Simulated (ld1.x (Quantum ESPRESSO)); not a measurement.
**Logarithmic derivatives: fermium (Fm), RRKJ**

fermium, norm-conserving RRKJ (Kleinman–Bylander form), made with ld1.x (Quantum ESPRESSO) 7.5 (PBE, scalar-relativistic). Core [Xe] 4f14 5d10 6s2, reference 5f11 6p6 6d1 7s2 7p0. Waves: 7s (bound): rc 3.20 bohr; 6p (bound): rc 2.55 bohr; 5f (bound): rc 1.30 bohr; 6d (bound): rc 3.90 bohr. Local part: the d channel. Core correction: Bessel-smoothed model core, default radius (core density twice the valence density). rho0 = 0.001.

The phase is arctan(r·u′/u) with u = r·R(r), unwrapped; energies in Ry, scanned from -4 to 5 Ry. A pole is an energy at which the radial function vanishes at the test radius. The pseudo phase is shifted by a multiple of π to meet the all-electron one at the reference energy, and phase errors are pseudo minus all-electron; the curves can meet again beyond the range given. Levels narrower than the energy grid can be missing from the lists of poles. Where the grid stepped over a known ghost or core level, its pole and its step of π were put in at the level’s energy. n/a: not evaluated, since a narrow level or a reset projector energy made the automatic matching unsafe.

Task: For each channel, where are the poles, and over which energies does the pseudopotential scatter like the atom?

Result:

| channel | radius (bohr) | reference energy (Ry) | poles, all-electron | poles, pseudo | unbroken range about the reference energy with phases within 0.05 rad | phase error 1 Ry above the reference energy (rad) |
| --- | --- | --- | --- | --- | --- | --- |
| s | 4.27 | -0.36 | 0.07, 3.17 | -0.40, 0.08, 3.23 | -0.4 to 1.0 | +0.018 |
| p | 4.27 | -2.07 | 0.94, 4.45 | 0.82, 4.00 | n/a | n/a |
| d | 4.27 | -0.12 | 0.08, 2.38 | 0.08, 2.48 | below 0.7 | +0.143 |
| f | 4.27 | -0.72 | 1.71, 4.59 | 1.72, 4.91 | below 0.6 | +0.009 |

Note: ghost state, extra bound levels that the all-electron valence spectrum of the same l lacks: s at -5.4 eV. A true bound ghost makes a file unfit for plane-wave use.

Phases in the d channel:

| E (Ry) | all-electron | pseudo |
| --- | --- | --- |
| -4.00 | 1.453 | 1.453 |
| -3.52 | 1.445 | 1.445 |
| -3.04 | 1.435 | 1.435 |
| -2.56 | 1.423 | 1.423 |
| -2.08 | 1.406 | 1.406 |
| -1.60 | 1.381 | 1.381 |
| -1.12 | 1.339 | 1.340 |
| -0.64 | 1.240 | 1.242 |
| -0.16 | -0.404 | -0.403 |
| 0.32 | -1.756 | -1.747 |
| 0.80 | -2.224 | -2.139 |
| 1.28 | -4.196 | -4.053 |
| 1.76 | -4.580 | -4.550 |
| 2.24 | -4.690 | -4.674 |
| 2.72 | -4.761 | -4.747 |
| 3.20 | -4.838 | -4.822 |
| 3.68 | -5.003 | -4.974 |
| 4.16 | -6.384 | -6.288 |
| 4.64 | -7.597 | -7.610 |

Time and hardware: the run behind this took 3.9 s of wall time on one thread (processor not recorded).
